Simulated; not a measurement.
Nudged elastic band run: BBrFH3O

Input file:

```yaml
crystal:
  periodic: [false, false, false]
  atoms:
    - { symbol: B, position_ang: [-0.157464, -0.579522, -0.0894] }
    - { symbol: O, position_ang: [-0.461438, 0.149896, 0.994257] }
    - { symbol: H, position_ang: [-1.114813, -0.237187, 1.561454] }
    - { symbol: H, position_ang: [0.65017, -0.192038, -0.87348] }
    - { symbol: F, position_ang: [-0.767099, -1.73293, -0.281662] }
    - { symbol: Br, position_ang: [0.689999, 3.45803, 2.12075] }
    - { symbol: H, position_ang: [0.296345, 2.189451, 1.642881] }
basis:
  gaussian: { orbitals: def2-SVP }
hamiltonian:
  xc: hf
neb:
  order_check: false
  images: 5
  f_tol: 0.05
  max_iterations: 60
  final_atoms:
    - { symbol: B, position_ang: [0.05612429, 0.41367514, 0.01806146] }
    - { symbol: O, position_ang: [-0.08841881, -8.679e-05, 1.67266614] }
    - { symbol: H, position_ang: [-0.95009497, -0.37151871, 1.83548993] }
    - { symbol: H, position_ang: [1.08444938, -0.07902181, -0.32819161] }
    - { symbol: F, position_ang: [-1.0938832, -0.09430448, -0.4554998] }
    - { symbol: Br, position_ang: [0.09955527, 2.43351186, 0.08940684] }
    - { symbol: H, position_ang: [0.02796804, 0.75344479, 2.24286704] }
  initial_path:
    images:
      - { positions_ang: [[-0.157464, -0.579522, -0.0894], [-0.461438, 0.149896, 0.994257], [-1.114813, -0.237187, 1.561454], [0.65017, -0.192038, -0.87348], [-0.767099, -1.73293, -0.281662], [0.689999, 3.45803, 2.12075], [0.296345, 2.189451, 1.642881]] }
      - { positions_ang: [[-0.08967825, -0.40751225, -0.04221458], [-0.32556834, 0.1334063, 1.26339348], [-1.06909869, -0.21264357, 1.74525682], [0.80290745, -0.16190474, -0.74307842], [-0.86403225, -1.20332676, -0.4101623], [0.48776165, 3.04373212, 1.6082056], [0.19340843, 1.86394891, 1.6533994]] }
      - { positions_ang: [[-0.02189251, -0.2355025, 0.00497085], [-0.18969867, 0.1169166, 1.53252996], [-1.02338438, -0.18810015, 1.92905964], [0.9556449, -0.13177149, -0.61267685], [-0.9609655, -0.67372352, -0.53866259], [0.28552429, 2.62943424, 1.09566121], [0.09047186, 1.53844682, 1.66391779]] }
      - { positions_ang: [[0.04589324, -0.06349276, 0.05215627], [-0.05382901, 0.10042691, 1.80166643], [-0.97767006, -0.16355672, 2.11286245], [1.10838235, -0.10163823, -0.48227527], [-1.05789875, -0.14412028, -0.66716289], [0.08328694, 2.21513636, 0.58311681], [-0.01246471, 1.21294473, 1.67443619]] }
      - { positions_ang: [[0.04930359, 0.09556321, 0.04079133], [-0.06535894, 0.06692234, 1.75866634], [-0.96847836, -0.23287738, 2.02040495], [1.10040469, -0.09409943, -0.43091405], [-1.06989357, -0.12751501, -0.59660853], [0.08870972, 2.28792819, 0.41854682], [0.00101288, 1.05977808, 1.86391314]] }
      - { positions_ang: [[0.05271394, 0.25461917, 0.0294264], [-0.07688888, 0.03341778, 1.71566624], [-0.95928667, -0.30219805, 1.92794744], [1.09242703, -0.08656062, -0.37955283], [-1.08188839, -0.11090975, -0.52605416], [0.0941325, 2.36072003, 0.25397683], [0.01449046, 0.90661144, 2.05339009]] }
      - { positions_ang: [[0.05612429, 0.41367514, 0.01806146], [-0.08841881, -8.679e-05, 1.67266614], [-0.95009497, -0.37151871, 1.83548993], [1.08444938, -0.07902181, -0.32819161], [-1.0938832, -0.09430448, -0.4554998], [0.09955527, 2.43351186, 0.08940684], [0.02796804, 0.75344479, 2.24286704]] }
```

Launched with:

```bash
$ dft run input.yaml --threads 1 --pin off --max-ram 2048MiB --backend cpu --events-out ev --progress --plain --runs-dir out
```

Output, in part (warnings, iteration lines, the closing report on the highest movable image, with atoms numbered from 0):

```
NEB end point (image 0): max|allowed force component| = 2.538e-2 eV/Å (the criterion of neb.relax_end_points is 1.000e-2)
NEB end point (image 6): max|allowed force component| = 1.224e-2 eV/Å (the criterion of neb.relax_end_points is 1.000e-2)
NEB iter   1: max|band force component| = 9.454e0 eV/Å  barrier→ = 3.5228 eV  barrier← = 2.8453 eV  Δτ_max = 0.1989 Å  (242 SCF iters)
NEB iter   2: max|band force component| = 4.055e0 eV/Å  barrier→ = 2.0888 eV  barrier← = 1.4113 eV  Δτ_max = 0.1934 Å  (173 SCF iters)
NEB iter   3: max|band force component| = 1.763e0 eV/Å  barrier→ = 1.5345 eV  barrier← = 0.8570 eV  Δτ_max = 0.1979 Å  (177 SCF iters)
NEB iter   4: max|band force component| = 2.087e0 eV/Å  barrier→ = 1.5296 eV  barrier← = 0.8521 eV  Δτ_max = 0.1976 Å  (164 SCF iters)
NEB iter   5: max|band force component| = 2.008e0 eV/Å  barrier→ = 1.6124 eV  barrier← = 0.9349 eV  Δτ_max = 0.1983 Å  (172 SCF iters)
NEB iter   6: max|band force component| = 2.288e0 eV/Å  barrier→ = 1.5941 eV  barrier← = 0.9167 eV  Δτ_max = 0.0449 Å  (172 SCF iters)
NEB iter   7: max|band force component| = 2.008e0 eV/Å  barrier→ = 1.4908 eV  barrier← = 0.8133 eV  Δτ_max = 0.0943 Å  (174 SCF iters)
NEB iter   8: max|band force component| = 1.671e0 eV/Å  barrier→ = 1.4160 eV  barrier← = 0.7385 eV  Δτ_max = 0.0644 Å  (172 SCF iters)
NEB iter   9: max|band force component| = 8.776e-1 eV/Å  barrier→ = 1.3670 eV  barrier← = 0.6895 eV  Δτ_max = 0.0807 Å  (171 SCF iters)
NEB iter  10: max|band force component| = 1.190e0 eV/Å  barrier→ = 1.2902 eV  barrier← = 0.6127 eV  Δτ_max = 0.0400 Å  (172 SCF iters)
NEB iter  11: max|band force component| = 1.181e0 eV/Å  barrier→ = 1.2389 eV  barrier← = 0.5614 eV  Δτ_max = 0.0399 Å  (174 SCF iters)
NEB iter  12: max|band force component| = 1.208e0 eV/Å  barrier→ = 1.2395 eV  barrier← = 0.5620 eV  Δτ_max = 0.0804 Å  (174 SCF iters)
NEB iter  13: max|band force component| = 1.046e0 eV/Å  barrier→ = 1.2192 eV  barrier← = 0.5417 eV  Δτ_max = 0.0742 Å  (173 SCF iters)
NEB iter  14: max|band force component| = 8.136e-1 eV/Å  barrier→ = 1.2177 eV  barrier← = 0.5402 eV  Δτ_max = 0.0801 Å  (174 SCF iters)
NEB iter  15: max|band force component| = 6.342e-1 eV/Å  barrier→ = 1.2375 eV  barrier← = 0.5600 eV  Δτ_max = 0.0388 Å  (175 SCF iters)
NEB iter  16: max|band force component| = 8.715e-1 eV/Å  barrier→ = 1.2357 eV  barrier← = 0.5582 eV  CI = image 5  Δτ_max = 0.0798 Å  (175 SCF iters)
NEB iter  17: max|band force component| = 1.497e0 eV/Å  barrier→ = 1.3859 eV  barrier← = 0.7084 eV  CI = image 5  Δτ_max = 0.0400 Å  (173 SCF iters)
NEB iter  18: max|band force component| = 1.340e0 eV/Å  barrier→ = 1.4341 eV  barrier← = 0.7566 eV  CI = image 5  Δτ_max = 0.0816 Å  (178 SCF iters)
NEB iter  19: max|band force component| = 9.943e-1 eV/Å  barrier→ = 1.4685 eV  barrier← = 0.7911 eV  CI = image 5  Δτ_max = 0.0795 Å  (174 SCF iters)
NEB iter  20: max|band force component| = 2.391e-1 eV/Å  barrier→ = 1.4749 eV  barrier← = 0.7975 eV  CI = image 5  Δτ_max = 0.0364 Å  (174 SCF iters)
NEB iter  21: max|band force component| = 2.085e-1 eV/Å  barrier→ = 1.4743 eV  barrier← = 0.7969 eV  CI = image 5  Δτ_max = 0.0336 Å  (177 SCF iters)
NEB iter  22: max|band force component| = 2.166e-1 eV/Å  barrier→ = 1.4725 eV  barrier← = 0.7950 eV  CI = image 5  Δτ_max = 0.0169 Å  (180 SCF iters)
NEB iter  23: max|band force component| = 1.478e-1 eV/Å  barrier→ = 1.4713 eV  barrier← = 0.7938 eV  CI = image 5  Δτ_max = 0.0168 Å  (179 SCF iters)
NEB iter  24: max|band force component| = 5.488e-2 eV/Å  barrier→ = 1.4705 eV  barrier← = 0.7930 eV  CI = image 5  Δτ_max = 0.0113 Å  (180 SCF iters)
NEB iter  25: max|band force component| = 5.732e-2 eV/Å  barrier→ = 1.4700 eV  barrier← = 0.7926 eV  CI = image 5  Δτ_max = 0.0057 Å  (179 SCF iters)
NEB iter  26: max|band force component| = 2.367e-2 eV/Å  barrier→ = 1.4700 eV  barrier← = 0.7925 eV  CI = image 5  Δτ_max = 0.0000 Å  (466 SCF iters)
Total energy: -75450.19482763 eV, -2772.7435179364 hartree
Atom 0 at     0.016583    -0.043805     0.109333 Å, force     0.001580     0.002405     0.018871 eV/Å
Atom 1 at    -0.102489     0.011263     1.570971 Å, force    -0.006455    -0.019814    -0.025935 eV/Å
Atom 2 at    -0.989402    -0.158026     1.882715 Å, force     0.001211     0.006534    -0.001655 eV/Å
Atom 3 at     1.093739    -0.119671    -0.358831 Å, force    -0.004390     0.002336     0.000287 eV/Å
Atom 4 at    -1.091351    -0.355140    -0.488593 Å, force     0.003628    -0.003540     0.004918 eV/Å
Atom 5 at     0.127201     2.665672     0.683744 Å, force    -0.000320     0.001214     0.000182 eV/Å
Atom 6 at     0.081419     1.055407     1.675461 Å, force     0.004747     0.010865     0.003331 eV/Å
Dipole moment:    -0.225473    -1.158794     0.452527 e Å
```

The run converged. A vibrational analysis at the climbing image gives one clearly imaginary mode, 440i cm⁻¹: a first-order saddle point. The orbitals stay closed-shell, which can raise the energy where a bond breaks towards radicals; this wasn't checked here.

Final band (atoms are numbered from 1 in the order of the input):

```tsv
image	path coordinate (Å)	energy (eV)	Br6–H7 (Å)	B1–Br6 (Å)	O2–H7 (Å)
0	0.00	0.00	1.41	4.68	2.27
1	0.69	0.01	1.41	4.47	2.28
2	1.39	0.03	1.41	4.17	2.34
3	2.08	0.06	1.41	3.71	2.32
4	2.78	0.34	1.43	3.15	1.84
5	3.47	1.47	1.89	2.77	1.07
6	4.55	0.68	2.73	2.02	0.95
```

The run took 2.8 min on 1 thread of Arm Neoverse V2 (shared host), peak memory 0.17 GiB.
